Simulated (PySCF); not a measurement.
Al2(mu-NH2)2(H)4 (Al2H8N2), SMILES [NH2][AlH2].[NH2][AlH2] (of the two monomers; the molecule is their bridged dimer), neutral, multiplicity 1. Atoms are numbered in the order given.

```xyz
12

Al     0.0000     0.0000     1.4348
Al     0.0000     0.0000    -1.4348
N      0.0000     1.3723     0.0000
H      0.8228     1.9910     0.0000
H     -0.8228     1.9910     0.0000
H     -1.4158     0.0000     2.1896
H      1.4158     0.0000     2.1896
N      0.0000    -1.3723     0.0000
H      0.8228    -1.9910     0.0000
H     -0.8228    -1.9910     0.0000
H     -1.4158     0.0000    -2.1896
H      1.4158     0.0000    -2.1896
```
Charge 0, spin multiplicity 1.

Geometry: PBE-D3(BJ)/def2-SVP. The isomer is the one that the SMILES or the coordinates give; other isomers of the formula were not compared.

Computed with PBE-D3(BJ)/def2-SVP in PySCF 2.14.0.

Frequencies are harmonic and unscaled.

Computed harmonic wavenumbers and intensities:
```
mode  ν (cm⁻¹)  IR (km/mol)  moving atoms (share of kinetic energy)
----  --------  -----------  --------------------------------------
1           92         26.0                 H 47 %, N 34 %, Al 19 %
2          328          0.0                 Al 73 %, N 16 %, H 10 %
3          351          0.0                          H 91 %, Al 9 %
4          385         21.2                                  H 97 %
5          422          0.0                                 H 100 %
6          439          0.0                                  H 99 %
7          448          0.0                  N 50 %, Al 42 %, H 8 %
8          512          0.5                 N 49 %, H 30 %, Al 21 %
9          515         49.6                 N 45 %, Al 33 %, H 22 %
10         579          0.0                 N 72 %, Al 17 %, H 11 %
11         609          0.0                          H 75 %, N 25 %
12         622          0.0                                  H 96 %
13         703        284.6                                  H 94 %
14         717        183.3                 H 61 %, N 26 %, Al 12 %
15         735        545.2                         H 74 %, Al 19 %
16         739          0.0                          H 92 %, Al 8 %
17         788          0.0                                 H 100 %
18         815          0.0                          H 78 %, N 20 %
19         819        535.4                          H 76 %, N 21 %
20         828          0.0                                  H 93 %
21        1498         75.3                           H 91 %, N 9 %
22        1510          0.0                                  H 93 %
23        1850        262.7                                  H 99 %
24        1857          0.0                                  H 95 %
25        1860          0.0                                  H 98 %
26        1861        527.3                                  H 95 %
27        3425          0.0                                  H 95 %
28        3426         53.4                                  H 95 %
29        3499         59.5                           H 92 %, N 8 %
30        3500          0.0                           H 92 %, N 8 %
```
